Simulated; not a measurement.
Consider the ligand exchange at the Si–O bond: `CS[SiH](O)F` + CH₃OH → `CO[SiH](F)SC` + H₂O.

Gas-phase electronic energies from the program, PBE0-D4/def2-TZVP geometries. CBS: MP2 limit from def2 TZ/QZ plus the TZ coupled-cluster correction, frozen cores. This one scheme is used for every species. DFT in def2-TZVPP. One conformer a species, not always the lowest.

(1) Is it downhill or uphill in electronic energy at CCSD(T)/CBS, and by how much? (An estimate is asked.)

(2) What do these levels give: ωB97M-V, PBE, r2SCAN, HF/def2-TZVPP, MP2/def2-QZVPP, CCSD/CBS(def2)? (Estimate.)

Largest T1 diagnostic among the species: 0.011.

Results:

(1) Computed: Downhill: ΔE = -4.6 kJ/mol.

(2) The calculation gave: ωB97M-V -1.3, PBE 3.8, r2SCAN 1.4, HF/def2-TZVPP 3.0, MP2/def2-QZVPP -5.2, CCSD/CBS(def2) -3.7 kJ/mol.

In def2-TZVPP, CCSD(T) changes the Hartree–Fock value by −5.8 kJ/mol (the triples alone add −0.9 kJ/mol) and MP2 changes it by −7.0 kJ/mol. The D4 term adds −6.7 kJ/mol with B3LYP and −3.9 kJ/mol with PBE0; it sums over pairs of atoms, weighted by their polarisabilities, and B3LYP, whose exchange is more repulsive, gets the larger term.

B3LYP here is the variant with VWN-RPA as its local correlation; programs differ in this.

Wall-clock times of runs on species here (3 to 13 atoms): PBE0-D4/def2-TZVPP single point (4 runs), 0.2 to 3.3 s each on 2 to 4 threads, plus one NVIDIA H100 GPU for one of the runs; CCSD(T)/def2-QZVPP single point (2 runs), 1.4 to 87 s each on 2 threads. They ran on AMD EPYC 7R13 or Arm Neoverse V1 (where recorded). Some hosts and some GPUs were shared, so the times are rough. The program was a development build.
